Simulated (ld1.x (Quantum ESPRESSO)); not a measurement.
## Ac (Z = 89): one change to a TM potential, before and after

```
Element                 : Ac
Generator               : ld1.x (Quantum ESPRESSO) 7.5
Type                    : norm-conserving Troullier–Martins (Kleinman–Bylander form)
Functional              : PBE
Relativity              : scalar-relativistic
Frozen core             : [Xe] 4f14 5d10 6s2
Valence charge          : 9
Reference configuration : 5f0 6p6 6d1 7s1 7p0 (charge +1)
Partial waves           : 7s (bound): rc 3.65 bohr; 6p (bound): rc 3.25 bohr; 6d (bound): rc 4.20 bohr; 5f (bound, empty): rc 2.20 bohr
Local potential         : all-electron potential smoothed inside 1.90 bohr (lloc = -1)
Core correction         : none
```

All-electron outer shells of the reference configuration (PBE, scalar-relativistic, ld1.x):

```tsv
shell	level (eV)	outermost node (bohr)	outermost maximum (bohr)
5d	-85.94	0.45	0.86
6s	-46.37	0.84	1.45
6p	-25.87	0.95	1.75
7s	-8.67	1.89	3.57
6d	-7.45	1.17	2.55
5f	-5.60	0.47	1.25
7p	-5.14	2.36	4.71
```

Change: wave 6d (bound): rc 4.20 bohr becomes 6d (bound): rc 5.46 bohr.

Cutoffs: the cutoffs (Ry, on a coarse ladder) from which the occupation-weighted sum of valence levels, in a spherical-Bessel basis at the reference potential, stays within 10 and 1 mRy of its value at 400 Ry; they do not see the model core or the augmentation charge, which bear on the density cutoff. Errors are all-electron minus pseudo energies relative to the spin-unpolarised reference configuration.

How do hardness, ghosts and transferability respond?

The potential gets neither clearly harder nor softer (8 Ry and 15 Ry → 8 Ry and 15 Ry); both files keep a bound ghost (s); of the 7 tests that both files solve, the error grows in 2 and shrinks in 1 by more than 15 % and 0.3 meV (median size 51.1 → 63.6 meV).

```csv
quantity,base,changed
"cutoff, loose",8 Ry,8 Ry
"cutoff, tight",15 Ry,15 Ry
loose cutoff by channel (10 mRy a level),"s 6 Ry, p 8 Ry, d 8 Ry","s 6 Ry, p 8 Ry, d 6 Ry"
bound ghosts,s,s
"error for 5f0 6p6 6d1 7s2 7p0, meV [ΔE -6.26 eV]",+25,+22
"error for 5f0 6p6 6d1 7s0 7p0, meV [ΔE 11.25 eV]",+5.5,-2.1
"error for 5f0 6p6 6d0 7s0 7p0, meV [ΔE 28.33 eV]",+73,+162
"error for 5f0 6p6 6d1.5 7s1.5 7p0, meV [ΔE -5.40 eV]",+27,+29
"error for 5f1 6p6 6d1 7s0 7p0, meV [ΔE 3.97 eV]",-51,-64
"error for 5f0 6p6 6d1 7s0 7p2, meV [ΔE -0.44 eV]",+347,+345
"error for 5f0 6p6 6d1 7s0 7p1, meV [ΔE 3.56 eV]",+277,+276
```

Base: The cutoffs count occupied waves only; the empty 5f level needs 50 Ry at the loose tolerance. Changed file: The cutoffs count occupied waves only; the empty 5f level needs 50 Ry at the loose tolerance. A true bound ghost makes a file unfit for plane-wave use even where its test errors are small: the radial tests pick states by their node count and pass the ghost by.

Run times: of two timed runs behind this, the shorter needed 2.5 s of wall time and the longer 2.6 s, on one thread (processor not recorded).
